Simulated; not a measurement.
One change: `CB(Cl)Br` becomes `[CH3][Al]([Cl])[Br]`.

PBE0-D4/def2-TZVP geometries, multiplicity 1.

Scalar relativity is left out up to krypton.

```tsv
property	`CB(Cl)Br`
LUMO energy (PBE/def2-TZVPP) / eV	-2.32
HOMO energy (PBE0/def2-TZVPP) / eV	-8.38
HOMO energy (B3LYP/def2-TZVPP) / eV	-8.11
LUMO energy (ωB97M-V/def2-TZVPP) / eV	0.69
HOMO energy (ωB97M-V/def2-TZVPP) / eV	-10.61
HOMO energy (PBE/def2-TZVPP) / eV	-7.07
```

(1) What does the change do to each property? (An estimate is asked.)

Results:

(1) Computed: 
| property | `[CH3][Al]([Cl])[Br]` | shift |
| --- | --- | --- |
| LUMO energy (PBE/def2-TZVPP) / eV | -1.78 | 0.54 |
| HOMO energy (PBE0/def2-TZVPP) / eV | -8.53 | -0.15 |
| HOMO energy (B3LYP/def2-TZVPP) / eV | -8.26 | -0.15 |
| LUMO energy (ωB97M-V/def2-TZVPP) / eV | 0.66 | -0.03 |
| HOMO energy (ωB97M-V/def2-TZVPP) / eV | -10.73 | -0.12 |
| HOMO energy (PBE/def2-TZVPP) / eV | -7.24 | -0.17 |

With PBE0 the HOMO falls by 0.15 eV and the LUMO rises by 0.38 eV, so the gap widens by about 0.53 eV. PBE moves the HOMO by -0.17 eV and ωB97M-V by -0.12 eV.

B3LYP here is the variant with VWN-RPA as its local correlation; programs differ in this.

Spin–orbit coupling is left out; it splits and shifts lone-pair levels of the heavy atoms by tenths of an eV.

Positive LUMOs are unbound, so they and the gaps depend on the basis.

Wall times of runs on species here (7 atoms): PBE0-D4/def2-TZVPP single point (2 runs), 4.9 to 6.5 s each; B97M-V/def2-TZVPP single point (2 runs), 13 to 17 s each; wB97M-V/def2-TZVPP single point (2 runs), 16 to 23 s each; PBE0-D4/def2-TZVP relaxation (2 runs), 33 to 39 s each; PBE0-D4/def2-TZVP vibrational analysis (2 runs), 3.1 to 3.4 min each. They ran on 2 threads (processor not recorded). The program was a development build.
